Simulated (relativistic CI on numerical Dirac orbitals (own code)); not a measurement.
## The 65-electron sequence from At XXI to Lr XXXIX

These numbers are calculated, not measured: Dirac-Coulomb-Breit CI, orbitals from a KLI potential per configuration, model QED (radiative potential, 1s self-energy scaled to tabulated hydrogen-like ionisation energies), unscaled Slater integrals (own radial code, finite nucleus).

Configuration list (outside the closed core [Kr] 4d10): 4f14 5s2 5p3, 4f11 5s2 5p6, 4f13 5s2 5p4, 4f9 5s2 5p6 6s2, 4f12 5s2 5p5, 4f14 5s 5p4, 4f14 5s2 5p2 5d. Levels of other configurations are missing.

Energies above each ion's lowest level, in eV. Levels are followed by their leading LS label, which can pass from one level to another where the coupling changes.

```
       Ion  4f14 5s2 5p3 2P°_3/2  4f14 5s2 5p3 4S°_3/2  4f14 5s2 5p3 2D°_5/2  4f14 5s2 5p3 2P°_1/2  4f14 5s2 5p2 5d 2D_3/2
    At XXI                     0                34.594                37.748                41.656                  80.046
   Rn XXII                     0                38.022                41.257                45.262                  83.351
  Fr XXIII                     0                41.689                45.004                49.105                  86.645
   Ra XXIV                     0                45.606                48.999                53.198                  89.929
    Ac XXV                     0                49.788                53.257                57.554                  93.207
   Th XXVI                     0                54.246                57.789                62.184                  96.479
  Pa XXVII                     0                58.998                62.614                67.106                  99.749
  Cm XXXII                     0                87.684                91.644                 96.63                  116.09
 Bk XXXIII                     0                94.534                98.559                103.64                  119.37
  Cf XXXIV                     0                 101.8                105.89                111.07                  122.65
   Es XXXV                     0                109.51                113.66                118.94                  125.93
  Fm XXXVI                     0                117.67                121.88                127.27                  129.22
 Md XXXVII                     0                126.33                 130.6                136.09                  132.51
No XXXVIII                     0                 135.5                139.83                145.42                  135.81
  Lr XXXIX                     0                145.21                149.59                155.28                  139.12
```

The lowest level keeps the configuration 4f14 5s2 5p3 and J = 3/2 throughout.

Between Z = 100 and 103 the energy of 4f14 5s2 5p3 4S°_3/2 follows a local power law Z^7.1. For orientation: electrostatic splittings inside a shell grow about linearly with the screened charge, excitations that change n as its square, and fine structure as its fourth power; written in Z itself the exponents are larger, since the screened charge grows faster in proportion.

Cost: 15 timed runs behind this took 0.47 to 0.59 s of wall time each (median 0.52 s), on one thread (processor not recorded).
